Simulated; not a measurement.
Neutral copernicium, configuration [Hg] 5f14 6p5.5 6d10 7s2 7d0.5 (fractional occupations, a model configuration). Method: scalar-relativistic Kohn-Sham, PBE, spin-polarised, spherical densities, point nucleus; open shells are filled with parallel spins first (spin-orbit coupling, left out, can overturn this in heavy ions); computed with a radial shooting solver on a logarithmic mesh with Libxc functionals.

Local quantities along the radius. ELF = 1/(1 + alpha^2) is the electron localisation function; alpha = (tau - tau_W)/tau_unif compares the Pauli kinetic energy density with that of the uniform gas (summed over spins). tau is taken from the large components.

r (bohr)     ELF     alpha
0.0004473  1.000  0.009050
0.0006463  1.000   0.01181
0.0009338  1.000   0.01601
0.001349   0.999   0.02291
0.001934   0.999   0.03498
0.002794   0.996   0.05973
0.004037   0.986    0.1170
0.005833   0.932    0.2698
0.008428   0.677    0.6907
0.01218    0.351     1.359
0.01745    0.436     1.137
0.02522    0.722    0.6212
0.03644    0.688    0.6727
0.05264    0.358     1.339
0.07606    0.580    0.8512
0.1099     0.626    0.7723
0.1575     0.352     1.357
0.2276     0.699    0.6563
0.3288     0.361     1.331
0.4751     0.582    0.8470
0.6865     0.542    0.9188
0.9918     0.452     1.101
1.433      0.542    0.9187
2.054      0.500     1.001
2.968      0.340     1.392
4.288      0.057     4.059
6.195      0.000     54.60
8.951      0.009     10.49
12.93      0.036     5.163
18.54      0.027     6.024
26.78      0.003     19.24

On this mesh the ELF has minima near r = 0.015, 0.053, 0.16, 0.40, 0.83 bohr, which separate the shells, and maxima near 0.030 (0.76), 0.091 (0.69), 0.23 (0.70), 0.57 (0.65), 1.4 (0.54).

The calculation behind this took 1.5 s of wall time on one thread (processor not recorded).
